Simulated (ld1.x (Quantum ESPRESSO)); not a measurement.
**BLYP TM dataset for americium, scalar-relativistic all-electron reference.**

- Element: Am
- Generator: ld1.x (Quantum ESPRESSO) 7.5
- Type: norm-conserving Troullier–Martins (Kleinman–Bylander form)
- Functional: BLYP
- Relativity: scalar-relativistic
- Frozen core: [Xe] 4f14 5d10 5f7
- Valence charge: 10
- Reference configuration: 6s2 6p6 6d0 7s0 7p0 (charge +2)
- Partial waves: 6s (bound): rc 1.90 bohr; 6p (bound): rc 2.10 bohr; 6d (bound, empty): rc 2.20 bohr
- Local potential: all-electron potential smoothed inside 2.10 bohr (lloc = -1)
- Core correction: Bessel-smoothed model core inside 1.10 bohr

All-electron outer shells of the reference configuration (BLYP, scalar-relativistic, ld1.x):

```tsv
shell	level (eV)	outermost node (bohr)	outermost maximum (bohr)
6s	-64.37	0.73	1.26
6p	-36.32	0.83	1.52
5f	-15.90	0.41	0.96
7s	-15.00	1.64	3.11
6d	-13.21	1.00	2.27
7p	-9.97	2.08	4.04
```

Calculated quality:

```json
{
 "Cutoffs needed": "45 Ry and 70 Ry (the cutoffs (Ry, on a coarse ladder) from which the occupation-weighted sum of valence levels, in a spherical-Bessel basis at the reference potential, stays within 10 and 1 mRy of its value at 400 Ry)",
 "Ghost test": "no extra level below or beside the all-electron valence levels (s, p, d, f tested) (spherical-Bessel basis up to 400 Ry, 20 bohr box)",
 "Largest excitation error": "-280 meV (all-electron minus pseudo) for 6s2 6p6 6d0 7s2 7p0, out of 7 test configurations"
}
```

Generation and tests took about 3.9 s on one core of a shared server CPU.
